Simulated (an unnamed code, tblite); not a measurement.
Removing and adding an electron: WN(NMe2)3 (C6H18N4W). The state is a singlet with charge 0. Geometry: PBE-D4/def2-SVP. The unnamed code, gas phase; energy differences of separate SCF runs; the oxidised species was run as a doublet alone; the reduced species was run as a doublet alone.

```xyz
29

W    -0.073    0.309   -0.583
N    -0.253    1.094   -2.068
N     1.306   -1.076   -0.923
C     1.717   -1.964    0.153
C     2.008   -1.349   -2.166
H     1.524   -3.034   -0.098
H     1.171   -1.746    1.096
H     2.807   -1.867    0.375
H     1.667   -0.657   -2.957
H     3.112   -1.229   -2.041
H     1.831   -2.396   -2.509
N    -1.874   -0.425   -0.186
C    -2.094   -1.171    1.042
C    -3.078   -0.321   -0.995
H    -2.874   -0.692    1.682
H    -1.168   -1.238    1.653
H    -2.429   -2.216    0.838
H    -2.870    0.252   -1.916
H    -3.459   -1.331   -1.283
H    -3.898    0.190   -0.435
N     0.511    1.738    0.663
C     0.737    3.143    0.366
C     0.766    1.419    2.058
H     0.075    3.799    0.982
H     0.535    3.344   -0.702
H     1.790    3.439    0.590
H     0.591    0.342    2.272
H     1.821    1.643    2.348
H     0.102    2.000    2.744
```

In the def2 sets W takes a core potential; there is no spin–orbit coupling. The xTB rows come from tblite. Single mean-field runs in def2-TZVP are fitted with def2-universal-jkfit.

```
            level  −HOMO (eV)  vertical IE (eV)  −LUMO (eV)  vertical EA (eV)  HOMO–LUMO gap (eV)  IE − EA (eV)                                                                                                            remarks
         GFN1-xTB        9.70             12.09        6.31              3.86                3.39          8.24                                                                                                                  –
         GFN2-xTB        8.13             11.16        6.17              3.82                1.96          7.34                                                                                                                  –
 PBE-D4/def2-TZVP        4.80              7.03        1.04                 –                3.76             –                                                                                                                  –
PBE0-D4/def2-TZVP        5.96              7.35        0.23             -1.11                5.73          8.45                                              HOMO above zero (-1 doublet), restricted SCF unstable in HF (singlet)
ωB97X-V/def2-TZVP        8.16              7.69       -1.83             -1.19                9.99          8.89  HOMO above zero (-1 doublet), restricted SCF unstable in HF (singlet), spin-contaminated (⟨S²⟩ 0.84) (+1 doublet)
```

Run but left out: PBE-D4/def2-TZVP (charge -1 doublet: an occupied level 0.03 eV above an empty one).   A HOMO above zero means that the electron is unbound at that level or that self-interaction error raises the level; the energy of removing that electron tells which. Raw xTB energy differences between charge states are shifted by several eV; the methods need an empirical correction for them. Sets without diffuse functions give affinities that are too small. A negative affinity means that the extra electron isn't bound; its size then hangs on the basis.

Wall times with 29 atoms in the input: PBE-D4/def2-TZVP single point in the unnamed code (2 runs), 2.3 to 3.8 s each on one NVIDIA H100 GPU, with 2 threads; PBE0-D4/def2-TZVP single point in the unnamed code (3 runs), 3 to 11 s each on one NVIDIA H100 GPU, with 2 threads; wB97X-V/def2-TZVP single point in the unnamed code (3 runs), 6 to 16 s each on one NVIDIA H100 GPU, with 2 threads. They ran on 2 threads of AMD EPYC 7R13, plus one NVIDIA H100 GPU. Each time covers all that its run computed. The hosts and some GPUs were shared, and the unnamed code was a development build.
